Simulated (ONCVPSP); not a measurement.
Building the ONCV potential for Ge (Z = 32) (PBEsol, scalar-relativistic).

ONCVPSP 4.0.1 input, shortened (lines: element, Z, core and valence counts, functional; n l f; lmax; l rc ep ncon nbas qcut; lloc lpopt rc5 dvloc0; l nproj debl; icmod fcfact rcfact), PBEsol, scalar-relativistic:

```
  Ge 32.00    5    3  -116133      upf
    1    0    2.00
    2    0    2.00
    2    1    6.00
    3    0    2.00
    3    1    6.00
    3    2   10.00
    4    0    1.50
    4    1    2.50
    2
    0    1.55    0.00    4    8    4.50
    1    1.65    0.00    4    8    4.80
    2    0.85    0.00    4    8   20.90
    4    5    0.55    0.00
    0    2    0.50
    1    2    0.60
    2    2    2.90
    3    2.00    1.30
```

All-electron outer shells of the reference configuration (PBEsol, scalar-relativistic, ld1.x):

```tsv
shell	level (eV)	outermost node (bohr)	outermost maximum (bohr)
3s	-169.03	0.26	0.54
3p	-116.34	0.23	0.54
3d	-30.20	–	0.50
4s	-12.24	0.77	1.73
4p	-4.25	0.82	2.19
```

Results:

```json
{
 "Cutoffs needed": "155 Ha and 176 Ha (the cutoffs (Ha) at which the residual kinetic energy of the hardest occupied pseudo-wave falls to 1 and 0.1 mHa per electron)",
 "Ghost test": "ghosts flagged at negative energy: s at -371.2 eV, p at -61.9 eV; no localised positive-energy state flagged; a true bound ghost makes a file unfit for plane-wave use",
 "Configuration tests": "1 of 4 tests not solved or not reliable",
 "rms error of d²Exc/dni dnj": "7.03 mHa without and 4.50 mHa with the model core"
}
```

Generation and tests took about 3 s on one core of a shared server CPU.
